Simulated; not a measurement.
All-electron atom: the meitnerium ion Mt3+ in [Rn] 5f13 6d5 7s2 (not the ground configuration).

Method: scalar-relativistic Kohn-Sham, BLYP, spin-polarised, spherical densities, finite nucleus; open shells are filled with parallel spins first (spin-orbit coupling, left out, can overturn this in heavy ions); Fermi nuclear charge, rms radius 6.02 fm (estimated from 0.836 A^(1/3) + 0.57 fm); computed with a radial shooting solver on a logarithmic mesh with Libxc functionals.

Energy parts (Ry):
total: -87173.8862
kinetic: 112757.7083
electron-nucleus: -229647.7201
Hartree: 31011.2498
exchange-correlation: -1295.1242

Orbitals (lengths in bohr, moments of r in powers of bohr; <r^-3> diverges for s and p1/2; r(max) is where P^2 peaks; r(90%) holds 90 % of the orbital's charge):
orbital,occ.,eigenvalue (Ry),<r^2>,r(90%),r(max),<r^-3>
1s up,1,-13121.44,0.0001548,0.0196,0.005669,-
1s down,1,-13121.44,0.0001548,0.0196,0.005669,-
2s up,1,-2637.876,0.002259,0.0685,0.03618,-
2s down,1,-2637.861,0.002259,0.0685,0.03618,-
2p up,3,-2021.310,0.002285,0.0708,0.03305,101800
2p down,3,-2021.296,0.002285,0.0708,0.03305,101800
3s up,1,-703.5746,0.01464,0.167,0.1043,-
3s down,1,-703.5513,0.01464,0.167,0.1043,-
3p up,3,-538.3644,0.01721,0.182,0.1119,26480
3p down,3,-538.3389,0.01721,0.182,0.1119,26480
3d up,5,-431.9842,0.01464,0.173,0.09254,2420
3d down,5,-431.9580,0.01464,0.173,0.09254,2420
4s up,1,-199.7230,0.06555,0.344,0.2311,-
4s down,1,-199.6992,0.06555,0.344,0.2311,-
4p up,3,-146.1898,0.08171,0.386,0.2564,7590
4p down,3,-146.1697,0.08170,0.386,0.2564,7589
4d up,5,-105.6824,0.08812,0.408,0.2590,651.6
4d down,5,-105.6589,0.08810,0.408,0.2590,651.6
4f up,7,-67.21189,0.08036,0.402,0.2188,152.7
4f down,7,-67.18249,0.08034,0.402,0.2189,152.7
5s up,1,-52.41704,0.2556,0.672,0.4624,-
5s down,1,-52.34011,0.2556,0.672,0.4623,-
5p up,3,-34.73087,0.3393,0.778,0.5262,2123
5p down,3,-34.64640,0.3392,0.778,0.5261,2124
5d up,5,-20.16253,0.4395,0.898,0.5799,159.5
5d down,5,-20.07472,0.4389,0.897,0.5799,159.6
5f up,7,-6.76413,0.6804,1.16,0.6508,25.99
5f down,6,-6.65615,0.6731,1.15,0.6504,26.18
6s up,1,-11.19738,1.090,1.39,0.9270,-
6s down,1,-11.04913,1.080,1.38,0.9245,-
6p up,3,-6.54943,1.681,1.74,1.121,411.1
6p down,3,-6.33832,1.667,1.74,1.115,419.7
6d up,5,-2.94006,3.162,2.45,1.444,19.71
6d down,0,-2.71098,3.279,2.51,1.443,19.38
7s up,1,-2.73332,5.545,3.16,2.046,-
7s down,1,-2.57407,5.843,3.25,2.079,-

The highest occupied level is 7s down at -35.022 eV. The configuration is held as typed, so some empty levels lie below it. Summed over all electrons, <r^2> = 58.08 bohr^2, which gives a Langevin (diamagnetic) susceptibility term of -46 x 10^-6 cm^3/mol. The electron density at the nucleus is 3.076e+07 e/bohr^3 (large components only). The spin density at the nucleus is -28.0 e/bohr^3 (1s -0.9, 2s -16.8, 3s -11.1, 4s 24.6, 5s -40.0, 6s -146.5, 7s 162.7). The density falls to 0.001 e/bohr^3 at r = 3.79 bohr. Spin moment in Bohr magnetons: 6.

Timing: the run behind this took 0.77 s of wall time on one thread (processor not recorded).
